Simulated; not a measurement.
Values are calculated unless marked as measured or tabulated.
Ionisation of the radium ion Ra82+, [He] 2s2 2p2, to Ra83+, [He] 2s2 2p1, under several functionals. Scalar-relativistic Kohn-Sham, spin-polarised, spherical densities, finite nucleus; open shells are filled with parallel spins first (spin-orbit coupling, left out, can overturn this in heavy ions); a radial shooting solver on a logarithmic mesh with Libxc functionals. Known Delta-SCF values: BP86 25529 eV; PBE 25526 eV. What does MS2 meta-GGA give, and what is its highest occupied eigenvalue?

Answer. 25529 eV by Delta-SCF; the 2p eigenvalue is -25334 eV. NIST: 27830 eV (theoretical).

Timing: 12 timed runs behind this needed 0.05 to 0.07 s of wall time each (median 0.06 s), on one thread (processor not recorded).
